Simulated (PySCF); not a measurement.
## Electron correlation in Re (rhenium, neutral)

[Xe] 4f14 5d6 6s1, high-spin 6D determinant (an excited configuration). Computed with PySCF 2.14 in ANO-RCC-VTZP, with the spin-free X2C one-electron Hamiltonian (Gaussian nucleus). Frozen: [Xe] 4f14; 7 electrons correlated.

```json
{"level": "CCSD", "correlation energy (mhartree)": "-125.30"}
{"level": "(T)", "correlation energy (mhartree)": "-3.94"}
{"level": "CCSD(T)", "correlation energy (mhartree)": "-129.24"}
```

Diagnostics: T1 = 0.0077, D1 = 0.0227, largest double amplitude 0.055.

Spin-orbit coupling, absent here, splits the open shell strongly.

Cost of the coupled-cluster step: about 15 core-seconds, for 7 correlated electrons.

Iterations:

```
CC2 = 0
CCSD nocc = (np.int64(6), np.int64(1)), nmo = (70, 70)
frozen orbitals [[0, 1, 2, 3, 4, 5, 6, 7, 8, 9, 10, 11, 12, 13, 14, 15, 16, 17, 18, 19, 20, 21, 22, 23, 24, 25, 26, 27, 28, 29, 30, 31, 32, 33], [0, 1, 2, 3, 4, 5, 6, 7, 8, 9, 10, 11, 12, 13, 14, 15, 16, 17, 18, 19, 20, 21, 22, 23, 24, 25, 26, 27, 28, 29, 30, 31, 32, 33]]
max_cycle = 100
direct = 0
conv_tol = 1e-08
conv_tol_normt = 1e-06
diis_space = 8
diis_start_cycle = 0
Init t2, MP2 energy = -0.118641014902544
Init E_corr(UCCSD) = -0.118641014917485
cycle = 1  E_corr(UCCSD) = -0.123371582062022  dE = -0.00473056714  norm(t1,t2) = 0.0328715
cycle = 2  E_corr(UCCSD) = -0.12448030133614  dE = -0.00110871927  norm(t1,t2) = 0.0144011
cycle = 3  E_corr(UCCSD) = -0.125281134418006  dE = -0.000800833082  norm(t1,t2) = 0.00709575
cycle = 4  E_corr(UCCSD) = -0.125284859891278  dE = -3.72547327e-06  norm(t1,t2) = 0.00128715
cycle = 5  E_corr(UCCSD) = -0.125295297563931  dE = -1.04376727e-05  norm(t1,t2) = 0.000283474
cycle = 6  E_corr(UCCSD) = -0.125296958712371  dE = -1.66114844e-06  norm(t1,t2) = 7.44824e-05
cycle = 7  E_corr(UCCSD) = -0.125296337575723  dE = 6.21136648e-07  norm(t1,t2) = 2.44037e-05
cycle = 8  E_corr(UCCSD) = -0.125296562116558  dE = -2.24540835e-07  norm(t1,t2) = 6.08856e-06
cycle = 9  E_corr(UCCSD) = -0.125296545778102  dE = 1.63384554e-08  norm(t1,t2) = 1.46908e-06
cycle = 10  E_corr(UCCSD) = -0.125296553295568  dE = -7.51746598e-09  norm(t1,t2) = 3.18395e-07
UCCSD converged
E(UCCSD) = -16687.70300603717  E_corr = -0.1252965532955684
UCCSD(T) correction = -0.00393558896950973
```
